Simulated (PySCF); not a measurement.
**Unknown compound**

Molecular formula: C₆H₈P₂. Simulated spectra:

1H NMR (400 MHz, computed): δ 10.76 (m, 1H), 8.47 (m, 1H), 3.07 (m, 6H).

13C{1H} NMR (computed): δ 197.4 (CH), 178.1 (C), 142.3 (CH), 29.5 (CH3).

One averaged value for each set of equivalent atoms, no solvent, non-relativistic, a single conformation. GFN2-xTB structure; GIAO PBE0/pcSseg-1 shieldings; PySCF 2.14.

Shifts are taken against calculated references (same method and geometry level): 1H and 13C vs TMS.

Problem. Which of these isomers gave the spectra?
A. Cc1cc(C)pcp1
B. CCc1cpccp1
C. C#CC/P=P/C(=C)C

Solution. A. 

4 carbon signals for 6 carbons: some carbons are equivalent by symmetry or fast rotation. Carbon types of the structure: 2 × C, 2 × CH, 2 × CH3, which accounts for all hydrogens. δC 197.4, 142.3: aromatic CH. δC 178.1: substituted aromatic carbon. δC 29.5: methyl carbon on an aromatic ring; aliphatic region, no heteroatom directly attached. δH 10.76, 8.47: hydrogen on an aromatic CH; it sits in the deshielding region of the aromatic ring current. δH 3.07: hydrogen on a methyl carbon on an aromatic ring; benzylic-type position, deshielded by the ring.

The others: CCc1cpccp1 would give 6 carbon signals, not 4; C#CC/P=P/C(=C)C would give 6 carbon signals, not 4.

Splittings by 31P in the carbon and heteronuclear signals aren't shown, as no couplings were computed. Shifts are as computed. Against solution values, carbons near 30 ppm lie about +3 ppm off and those near 130 ppm about +5 ppm. Of 1211 compounds with measured shifts, 218 miss one by over three times the rms of a fit or turn the order of signals round; such compounds aren't used in these exercises. Multiplicities follow the n + 1 count of equivalent neighbours, as no J values were calculated; m marks all less simple cases, F and P coupling included.

Run times: 3 timed runs behind this (PBE0/pcSseg-1 NMR shielding; inputs of 16 atoms) took 26 to 37 s of wall time each, on one thread of Arm Neoverse V2 (where recorded). Some hosts were shared, so the times are rough.
